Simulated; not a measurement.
Rh2(CO)8 bridged (Rh2C8O8). Total charge 0; singlet. Geometry PBE-D4/def2-SVP.

```csv
atom,x (Å),y (Å),z (Å)
C1,2.513,-1.105,-0.538
C2,1.973,1.623,-1.135
C3,2.111,0.825,1.881
C4,0.135,-1.204,0.972
C5,-2.095,0.698,-1.717
C6,-2.680,-0.270,1.193
C7,-1.555,-2.032,-1.128
C8,-0.388,1.451,0.396
O9,3.232,-1.919,-0.928
O10,2.373,2.411,-1.877
O11,2.657,1.143,2.847
O12,0.243,-2.132,1.689
O13,-2.581,1.286,-2.582
O14,-3.546,-0.275,1.956
O15,-1.722,-3.047,-1.648
O16,-0.680,2.558,0.672
Rh17,1.347,0.301,0.167
Rh18,-1.337,-0.311,-0.219
```

In the def2 sets Rh takes a core potential, while STO-3G treats all electrons; there is no spin–orbit coupling. Single mean-field runs in def2-TZVP are fitted with def2-universal-jkfit. The restricted singlet is unstable towards broken spin symmetry in Hartree–Fock (as tested in another run); at HF/STO-3G, PBE-D4/def2-TZVP, BLYP-D4/def2-TZVP, r2SCAN-D4/def2-TZVP and others this wasn't settled.

(1) Estimate the orbital energies around the gap (eV) with HF/STO-3G, PBE-D4/def2-TZVP, BLYP-D4/def2-TZVP, r2SCAN-D4/def2-TZVP, PBE0-D4/def2-TZVP.

## Answers

(1) 
| orbital | HF/STO-3G | PBE-D4/def2-TZVP | BLYP-D4/def2-TZVP | r2SCAN-D4/def2-TZVP | PBE0-D4/def2-TZVP |
| --- | --- | --- | --- | --- | --- |
| HOMO−13 | -13.66 | -11.24 | -11.09 | -11.67 | -12.95 |
| HOMO−12 | -13.32 | -11.06 | -10.91 | -11.50 | -12.81 |
| HOMO−11 | -13.03 | -11.00 | -10.84 | -11.40 | -12.62 |
| HOMO−10 | -12.40 | -10.72 | -10.58 | -11.16 | -12.46 |
| HOMO−9 | -11.73 | -10.58 | -10.45 | -10.99 | -12.19 |
| HOMO−8 | -8.21 | -8.54 | -8.38 | -8.83 | -9.88 |
| HOMO−7 | -8.10 | -8.20 | -8.04 | -8.48 | -9.53 |
| HOMO−6 | -7.81 | -8.12 | -7.96 | -8.40 | -9.44 |
| HOMO−5 | -7.40 | -7.93 | -7.76 | -8.19 | -9.22 |
| HOMO−4 | -7.32 | -7.86 | -7.70 | -8.14 | -9.15 |
| HOMO−3 | -6.76 | -7.41 | -7.25 | -7.67 | -8.66 |
| HOMO−2 | -5.27 | -6.41 | -6.25 | -6.62 | -7.39 |
| HOMO−1 | -4.25 | -6.26 | -6.11 | -6.47 | -7.14 |
| HOMO | -3.89 | -5.95 | -5.81 | -6.15 | -6.96 |
| LUMO | 5.29 | -2.99 | -2.88 | -2.91 | -2.02 |
| LUMO+1 | 5.95 | -2.78 | -2.67 | -2.71 | -1.92 |
| LUMO+2 | 6.24 | -2.56 | -2.45 | -2.42 | -1.52 |
| LUMO+3 | 6.65 | -2.51 | -2.40 | -2.38 | -1.43 |
| LUMO+4 | 6.65 | -2.32 | -2.22 | -2.17 | -1.26 |
| LUMO+5 | 6.65 | -2.27 | -2.16 | -2.14 | -1.25 |

Timing: 5 timed runs behind this (inputs of 18 atoms) needed 11 to 19 s of wall time each (median 16 s), on 2 threads of AMD EPYC 7R13, plus one NVIDIA H100 GPU for 4 of the runs. Among them: r2SCAN-D4/def2-TZVP single point, 15 s on one NVIDIA H100 GPU, with 2 threads; PBE-D4/def2-TZVP single point, 16 s on one NVIDIA H100 GPU, with 2 threads; BLYP-D4/def2-TZVP single point, 17 s on one NVIDIA H100 GPU, with 2 threads; PBE0-D4/def2-TZVP single point, 19 s on one NVIDIA H100 GPU, with 2 threads. The times give a sense of scale, and aren't a controlled comparison. The hosts and some GPUs were shared, so the times are rough. The program was a development build.
